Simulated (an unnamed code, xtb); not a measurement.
One start relaxed at several levels (xtb for GFN2-xTB, else the unnamed code in def2-TZVP; correlated levels with the program's default frozen cores; the unnamed code runs unrestricted): SH3, start shape: T-shaped.

```xyz
4

S      0.0180    -0.2513     0.2307
H      0.4402     0.6436     1.1727
H     -0.4042    -1.1462    -0.7113
H     -0.0541     0.7538    -0.6920
```
Charge 0, spin multiplicity 2.

The start has about C2v symmetry, which a relaxation tends to keep; saddle points are then followed down their imaginary modes, and whether a run stops on one can hang on numerical noise. Bonds are judged by distance (1.2 times the sum of covalent radii, 1.32 for bridging hydrogen, 1.5 where pieces are held stiffly; atoms across a flat four-ring of two O, N, S or halogen bridges, and doubly bridged s-block atoms, are not joined).

The multiplicity alone is fixed; the levels may sit in different spatial states.

```json
[
 {"level": "GFN2-xTB", "first stationary point": "saddle of order 2, 1066i, 290i cm⁻¹", "lowering from it (kcal/mol)": "3.6", "final structure": "same bonds, pyramidal, angles summing to 321°", "point group": "C1", "S–H bonds (Å)": "1.327 to 1.964", "lowest mode (cm⁻¹)": "366", "rough cost (core-s, shared machine)": "-"},
 {"level": "HF", "first stationary point": "saddle of order 2, 1058i, 438i cm⁻¹", "lowering from it (kcal/mol)": "19.4", "final structure": "separated H2S + H (closest contact H···H 4.7 Å), S.[H]", "point group": "Cs", "S–H bonds (Å)": "1.327", "lowest mode (cm⁻¹)": "2", "rough cost (core-s, shared machine)": "10"},
 {"level": "MP2", "first stationary point": "saddle of order 2, 458i, 357i cm⁻¹", "lowering from it (kcal/mol)": "0.6", "final structure": "same bonds, T-shaped and slightly pyramidal", "point group": "Cs", "S–H bonds (Å)": "1.330 to 1.481", "lowest mode (cm⁻¹)": "236", "rough cost (core-s, shared machine)": "20"},
 {"level": "CCSD(T)", "first stationary point": "first-order saddle, 473i cm⁻¹", "lowering from it (kcal/mol)": "0.7", "final structure": "same bonds, T-shaped and slightly pyramidal", "point group": "Cs", "S–H bonds (Å)": "…", "lowest mode (cm⁻¹)": "…", "rough cost (core-s, shared machine)": "100"}
]
```

Q: Estimate the withheld CCSD(T) entries.

A: 
- CCSD(T), S–H bonds (Å): 1.336 to 1.498
- CCSD(T), lowest mode (cm⁻¹): 353

GFN2-xTB: Another start of this set ends 0.70 kcal/mol lower at this level (H2S + H, closest contact S···H 2.21 Å; Cs).
GFN2-xTB: This xTB method has no spin polarisation; the multiplicity only sets the occupations.
HF: At the end point <S²> = 0.75.
HF: At the end point: Which piece holds the spin is not read from the run.
HF: At the end point: Distances between the pieces and their soft modes are only loosely converged.
MP2: Another start of this set ends 11.9 kcal/mol lower at this level (H2S + H, closest contact H···H 3.88 Å; Cs).
MP2: At the end point <S²> of the reference = 0.79.
CCSD(T): Another start of this set ends 8.35 kcal/mol lower at this level (H2S + H, closest contact H···H 4.06 Å; Cs).
CCSD(T): At the end point <S²> of the reference = 0.80.
